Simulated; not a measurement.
Nd(fmdH)3 (C3H9N6Nd). Total charge 0; quartet. Geometry PBE-D4/def2-SVP; atoms count from 1.

Cartesian coordinates in Å:
```
Nd -0.006 -0.081 0.064
N -0.512 -2.266 -0.962
C -0.889 -1.708 -2.113
N -0.976 -0.381 -2.185
H -0.442 -3.285 -1.003
H -1.122 -2.344 -3.005
H -1.258 -0.035 -3.104
N 1.987 -0.507 1.452
C 2.781 0.182 0.631
N 2.285 0.615 -0.527
H 2.437 -0.771 2.332
H 3.843 0.398 0.913
H 2.954 1.145 -1.089
N -1.817 0.236 1.709
C -1.890 1.545 1.467
N -0.980 2.103 0.670
H -2.571 -0.115 2.304
H -2.706 2.164 1.921
H -1.116 3.106 0.526
```

In the def2 sets Nd takes a core potential; there is no spin–orbit coupling. With an open 4f shell the SCF may have ended on a state above the lowest.

(1) Estimate the Mulliken populations from the PBE0/def2-TZVP orbitals of the program.

(2) Where does the spin sit?

(3) And the Mayer bond orders between heavy atoms (over 0.3)?

Results:

(1) 
```tsv
atom	charge (e)	spin (α − β)	d electrons
Nd1	1.70	3.05	10.72
N2	-0.63	-0.01	–
C3	0.19	0.00	–
N4	-0.63	-0.01	–
H5	0.21	0.00	–
H6	0.09	0.00	–
H7	0.21	0.00	–
N8	-0.63	-0.01	–
C9	0.18	0.00	–
N10	-0.63	-0.01	–
H11	0.21	0.00	–
H12	0.09	0.00	–
H13	0.21	0.00	–
N14	-0.63	-0.01	–
C15	0.19	0.00	–
N16	-0.63	-0.01	–
H17	0.21	0.00	–
H18	0.09	0.00	–
H19	0.21	0.00	–
```
Mulliken values depend strongly on the basis.

(2) Summed by element: Nd 3.05, N -0.05, C 0.00, H 0.00, of 3 unpaired in all. Largest on single atoms: Nd1 3.05, N10 -0.01, N4 -0.01.

(3) Nd1–N2 0.36 (2.47 Å); Nd1–N4 0.35 (2.47 Å); Nd1–N8 0.36 (2.47 Å); Nd1–N10 0.35 (2.47 Å); Nd1–N14 0.36 (2.47 Å); Nd1–N16 0.35 (2.47 Å); N2–C3 1.47 (1.33 Å); C3–N4 1.48 (1.33 Å); N8–C9 1.47 (1.33 Å); C9–N10 1.48 (1.33 Å); N14–C15 1.47 (1.33 Å); C15–N16 1.48 (1.33 Å).
